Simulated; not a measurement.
Species: I3+. Configuration: [Kr] 4d10 5s2 5p2. Calculated with a radial shooting solver on a logarithmic mesh with Libxc functionals: scalar-relativistic Kohn-Sham, BLYP, spin-polarised, spherical densities, point nucleus; open shells are filled with parallel spins first (spin-orbit coupling, left out, can overturn this in heavy ions).

X-ray form factor f0, the Fourier transform of the density (f0(0) = 50):

| sin(theta)/lambda (1/angstrom) | f0 (electrons) |
|---|---|
| 0.05 | 49.372 |
| 0.1 | 47.640 |
| 0.15 | 45.172 |
| 0.2 | 42.376 |
| 0.25 | 39.557 |
| 0.3 | 36.877 |
| 0.4 | 32.110 |
| 0.5 | 28.108 |
| 0.6 | 24.825 |
| 0.8 | 20.190 |
| 1 | 17.279 |
| 1.25 | 14.546 |
| 1.5 | 12.095 |
| 2 | 8.221 |

Cost: the calculation behind this took 0.32 s of wall time on one thread (processor not recorded).
